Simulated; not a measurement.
Consider the ligand exchange at the Si–C bond: `C[SiH2]BS` + H₂Se → `SB[SiH2][SeH]` + CH₄.

Isolated molecules relaxed with PBE0-D4/def2-TZVP; ΔE leaves out vibrations. CCSD(T)/CBS is the MP2 limit (def2-TZVPP, def2-QZVPP) plus CCSD(T) − MP2 in def2-TZVPP, frozen cores. This one scheme is used for every species. Functionals use def2-TZVPP. B3LYP here is the variant with VWN-RPA as its local correlation; programs differ in this. HSE06 is defined as in plane-wave codes. For Se outer-core shells are correlated without core-valence functions, which leaves a few kJ/mol of doubt a bond. Scalar relativity is left out up to krypton. Each species was taken in one conformer, which may not be the lowest.

| level | ΔE (kJ/mol) | difference from CCSD(T)/CBS |
| --- | --- | --- |
| LDA (SPW92) | -67.7 | 5.8 |
| BLYP-D4 | -72.7 | 0.8 |
| r2SCAN0-D4 | -73.8 | -0.3 |
| HSE06-D4 | -74.2 | -0.7 |
| ωB97M-V | -69.2 | 4.3 |
| B2PLYP | -70.3 | 3.2 |
| PBE-QIDH | -73.5 | 0.0 |
| PBE | -70.6 | 2.9 |
| PBE0 | -71.2 | 2.3 |
| B3LYP | -67.5 | 6.0 |
| HSE06 | -71.4 | 2.1 |
| CCSD(T)/def2-SVP | -66.2 | 7.3 |
| SCS-MP2/def2-TZVPP | -72.0 | 1.5 |
| CCSD(T)/def2-TZVPP | -69.0 | 4.5 |
| HF/def2-QZVPP | -67.1 | 6.4 |
| MP2/def2-QZVPP | -77.7 | -4.2 |
| CCSD(T)/CBS | -73.5 | 0 |

Question: What do rigid-rotor, harmonic-oscillator terms from PBE0-D4/def2-TZVP frequencies (298.15 K, 1 bar) make of the CCSD(T)/CBS value? (An estimate is asked.)

Answer: Computed: ΔZPE = +7.1 kJ/mol, ΔH = -65.8 kJ/mol, ΔS = -15 J/(mol·K), ΔG = -61.1 kJ/mol. Modes under 50 cm⁻¹ make the entropy rough.

Largest T1 diagnostic among the species: 0.014.

The D4 term adds −5.4 kJ/mol with B3LYP and −2.8 kJ/mol with PBE0; it sums over pairs of atoms, weighted by their polarisabilities, and B3LYP, whose exchange is more repulsive, gets the larger term. Leaving LDA and LC-ωPBE aside and taking each functional with its dispersion term where it has one, the values, not all of them listed here, spread over 7.2 kJ/mol, from BHLYP-D4 to CAM-B3LYP-D4.

CCSD(T)/CBS has its own doubt, a few kJ/mol and more with outer-core shells, so smaller differences from it don't rank the levels.

Wall times of runs on species here (3 to 11 atoms): BLYP-D4/def2-TZVPP single point (4 runs), 0.25 to 2.4 s each; CCSD(T)/def2-SVP single point (4 runs), 0.2 to 4.2 s each; B3LYP-D4/def2-TZVPP single point (4 runs), 0.4 to 5 s each; B97M-V/def2-TZVPP single point (4 runs), 1 to 9 s each; PBE0-D4/def2-TZVP relaxation (4 runs), 0.85 to 24 s each; PBE0-D4/def2-TZVP vibrational analysis (4 runs), 1.7 s to 2.3 min each. They ran on 2 to 4 threads of various AMD EPYC and Intel Xeon processors (where recorded). Some hosts were shared, so the times are rough. The program was a development build.
